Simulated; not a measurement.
Pulling on the Si4–H5 bond in GaH5Si (SMILES [SiH3][GaH2]) (multiplicity 1 held, fragments rigid). Energies count from the point at 1.488 Å.
Geometry at that point (charge 0, multiplicity 1):
```xyz
7

Ga     0.02140    -0.38021    -0.73001
H     -1.28898    -0.51608    -1.59459
H      1.35851    -0.96272    -1.32506
Si    -0.03928     0.73300     1.42129
H     -0.04851     2.20437     1.20142
H      1.13421     0.41106     2.27101
H     -1.26893     0.38792     2.17939
```

Restricted levels (R-, RO-) in cc, def2 and unpolarised 6-31G sets keep to the state of the molecule at rest. U- levels take the lowest unrestricted solution at each point, which mixes spins at long bonds. Active spaces are followed from a long bond inwards. Curves can end on different states.

Cores are frozen in the correlated methods. Filled d and f shells under p-block atoms count as core.

Codes used: the program.

```csv
level,energy at R = 4.761 Å (kJ/mol)
R-PBE/def2-TZVPP,465.3
U-r2SCAN/def2-TZVPP,355.3
R-B3LYP/def2-TZVPP,510.1
R-SCS-MP2/def2-TZVPP,(withheld)
R-CCSD/def2-TZVPP,416.5
U-CCSD/def2-TZVPP,368.7
U-CCSD(T)/def2-TZVPP,369.1
"FIC-NEVPT4(SD) on CASSCF(2,2)/def2-TZVPP",366.5
"FIC-MRCISD+Q on CASSCF(2,2)/def2-TZVPP",370.1
```

At this long bond R-CCSD, built on a closed-shell reference, ends too high beside the multireference levels, which is a failure of the method and not the bond's true energy.

What belongs in the gaps?


- R-SCS-MP2/def2-TZVPP, energy at R = 4.761 Å (kJ/mol): 480.7

Doubts at one or more of the structures used: a restricted determinant that unrestricted orbitals would lower (R-PBE/def2-TZVPP, R-B3LYP/def2-TZVPP, R-SCS-MP2/def2-TZVPP, R-CCSD/def2-TZVPP); a spin-contaminated determinant (U-r2SCAN/def2-TZVPP, U-CCSD/def2-TZVPP, U-CCSD(T)/def2-TZVPP); other coupled-cluster roots lie near (R-CCSD/def2-TZVPP); T1 above 0.05 (R-CCSD/def2-TZVPP).
